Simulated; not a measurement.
The cluster B2C3⁻. The state is a doublet with charge -1. Geometry r2SCAN-D4/def2-SVP, that of the neutral singlet; atoms count from 1.

```xyz
5

B    -0.081   -1.079    0.454
B    -0.818    0.430    0.724
C    -0.313    1.415   -0.152
C     0.874   -1.009   -0.584
C     0.337    0.244   -0.442
```

The structure comes from a short search, and lower isomers may exist.

(1) Estimate the Mulliken populations from the PBE0/def2-TZVPD orbitals of the program.

(2) Where does the spin sit?

(3) And the Mayer bond orders between heavy atoms (over 0.3)?

## Answers

(1) 
```
atom  charge (e)  spin (α − β)
  B1       -0.09          0.26
  B2       -0.09          0.26
  C3       -0.78          0.22
  C4       -0.78          0.22
  C5        0.73          0.06
```
Mulliken values depend strongly on the basis. With diffuse functions, as here, like atoms can get unlike values, and bond orders can come out too low or too high.

(2) Summed by element: B 0.51, C 0.49, of 1 unpaired in all. Largest on single atoms: B2 0.26, B1 0.26, C4 0.22.

(3) B1–B2 0.99 (1.70 Å); B1–C4 1.23 (1.41 Å); B1–C5 0.69 (1.65 Å); B2–C3 1.23 (1.41 Å); B2–C5 0.69 (1.65 Å); C3–C5 0.46 (1.37 Å); C4–C5 0.46 (1.37 Å).
